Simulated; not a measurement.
The numbers below are computed, except where a source is named.
Correlation energies from several functionals, in hartree. Species: Ra2+ [Rn]; Mg+ [Ne] 3s1; P [Ne] 3s2 3p3; Mg+ [Ne] 3s1; Zn [Ar] 3d10 4s2. Code: a radial shooting solver on a logarithmic mesh with Libxc functionals. Model: non-relativistic Kohn-Sham, PBE, spin-polarised, spherical densities, point nucleus. Every spin shell is full or empty, so the densities are truly spherical. Functionals are evaluated on that one density, not self-consistently.

functional     Ra2+       Mg+         P       Mg+       Zn
PW92        -9.1254  -0.84178   -1.1127  -0.84178  -2.6529
VWN5        -9.1615  -0.84608   -1.1184  -0.84608  -2.6653
Wigner      -4.6659  -0.53701  -0.68831  -0.53701  -1.5846
PBE         -5.3955  -0.38204  -0.52490  -0.38204  -1.4010
PBEsol      -6.0316  -0.45152  -0.61603  -0.45152  -1.6077
PW91        -5.7867  -0.42079  -0.57626  -0.42079  -1.5212
AM05        -8.6126  -0.75841   -1.0070  -0.75841  -2.4416
TPSS        -5.3931  -0.38350  -0.53001  -0.38350  -1.4054
revTPSS     -5.4366  -0.39389  -0.54490  -0.39389  -1.4296
B95         -6.7282  -0.44178  -0.60086  -0.44178  -1.6757

Run times: 5 timed runs behind this needed 0.19 to 0.45 s of wall time each (median 0.2 s), on one thread (processor not recorded).
